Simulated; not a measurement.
Values are calculated unless marked as measured or tabulated.
Species: Pa+. Configuration: [Rn] 5f2 7s2.

Code: a radial shooting solver on a logarithmic mesh with Libxc functionals. Model: scalar-relativistic Kohn-Sham, PBE, spin-unpolarised, spherical densities, finite nucleus; Fermi nuclear charge, rms radius 5.6995 fm.

Energy parts (eV):
total: -739888.20
kinetic: 865188.90
electron-nucleus: -1867909.37
Hartree: 275411.00
exchange-correlation: -12578.73

Orbitals (lengths in bohr, moments of r in powers of bohr):
orbital  occ.  eigenvalue (eV)       <r^4>
1s          2        -112895.8   2.077e-07
2s          2        -21028.92  0.00002860
2p          6        -17548.88  0.00002573
3s          2        -5294.604    0.001010
3p          6        -4325.157    0.001194
3d         10        -3466.814   0.0009209
4s          2        -1344.301     0.02055
4p          6        -1027.277     0.02840
4d         10        -702.3643     0.03591
4f         14        -356.1942     0.04253
5s          2        -301.4717      0.3796
5p          6        -204.2051      0.6264
5d         10        -100.4039       1.324
5f          2          -9.5274       20.92
6s          2         -52.8963       9.211
6p          6         -29.5758       21.95
6d          0          -8.6411       167.6
7s          2          -9.7325       362.1
7p          0          -5.7012        1087

The highest occupied level is 5f at -9.527 eV. The density falls to 0.001 e/bohr^3 at r = 5.03 bohr.

Run on one thread of a shared host, so times are rough (Arm Neoverse V2): 0.19 s of CPU time, 0.19 s wall, 16 iterations on 2398 mesh points.
